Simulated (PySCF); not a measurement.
Ga(H)(OH)2(NH3) (GaH6NO2), SMILES N.[OH][GaH][OH] (of its parts, which are bonded in the computed structure), neutral, multiplicity 1.

Coordinates come from a TPSSh-D3(BJ)/def2-SVP optimisation. The structure was generated by enumeration; whether it is a known compound was not checked. Other conformers were not sampled.

Two levels are set side by side: PBE/def2-TZVP (PySCF) and ωB97X/def2-TZVP (PySCF). Same geometry, gas phase. Differences are taken from unrounded values.

```
quantity                       PBE
---------------------------  -----
orbital gap (eV)              5.21
highest occupied level (eV)  -5.88
lowest empty level (eV)      -0.67
dipole moment (D)             3.64
mean polarisability (bohr³)   48.3
```

Task: These are the PBE values. What does ωB97X give? (Estimate from the structure and the level; the computed values follow.)

Result: 
```
quantity                      ωB97X  PBE minus ωB97X
---------------------------  ------  ---------------
orbital gap (eV)              12.27            -7.05
highest occupied level (eV)  -10.01             4.13
lowest empty level (eV)        2.26            -2.92
dipole moment (D)              3.71            -0.06
mean polarisability (bohr³)    44.5              3.8
```

PBE's occupied levels lie high since its potential decays too fast outside the molecule; exact exchange lowers them and widens the gap. PBE's more diffuse valence density responds more strongly to a field. Differences between two approximate levels are no errors against the true value.

Rough cost on one machine, each run with all the roots and properties that it gave: ωB97X against PBE within a factor of 2.
